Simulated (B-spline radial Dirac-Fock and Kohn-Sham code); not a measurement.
## X-ray emission lines of Lr¹⁷⁺

System: the Lr¹⁷⁺ ion, configuration [Xe] 4f14 5d10 5f6 6s2.

The computed values come from a radial finite-basis atomic code: Dirac-Fock ΔSCF + Breit + QED. A line energy is the difference of two single-hole energies; the list is a selection of electric-dipole transitions between resolved j subshells. Correlation energy is missing from these numbers.

| line | energy (eV) | wavelength (Å) |
| --- | --- | --- |
| Kβ2' | 151437.3 | 0.081872 |
| Kβ2'' | 150989.2 | 0.082115 |
| Kβ1 | 147086.9 | 0.084293 |
| Kβ3 | 145475.4 | 0.085227 |
| Kα1 | 130599.4 | 0.094935 |
| Kα2 | 123854.8 | 0.10010 |
| Lγ4 | 29804.1 | 0.41600 |
| Lγ6 | 28953.9 | 0.42821 |
| Lγ3 | 28572.2 | 0.43393 |
| Lγ2 | 28124.2 | 0.44085 |
| Lγ1 | 27913.0 | 0.44418 |
| Lγ5 | 26921.8 | 0.46054 |
| Lβ3 | 24221.9 | 0.51187 |
| Lβ1 | 23923.8 | 0.51825 |
| Lβ4 | 22610.4 | 0.54835 |
| Lβ5 | 22228.3 | 0.55778 |
| Lβ7 | 21855.3 | 0.56730 |
| Lβ2 | 21246.7 | 0.58355 |
| Lβ15 | 21168.5 | 0.58570 |
| Lη | 21167.2 | 0.58574 |
| Lβ6 | 20177.2 | 0.61448 |
| Lα1 | 17478.1 | 0.70937 |
| Lα2 | 17179.2 | 0.72171 |
| Lℓ | 14422.6 | 0.85965 |
| Mγ | 4759.1 | 2.6052 |
| Mβ | 4504.4 | 2.7525 |
| Mα1 | 4227.0 | 2.9331 |
| Mα2 | 4205.5 | 2.9481 |
| Mζ1 | 3359.8 | 3.6902 |
| Mζ2 | 3210.6 | 3.8617 |
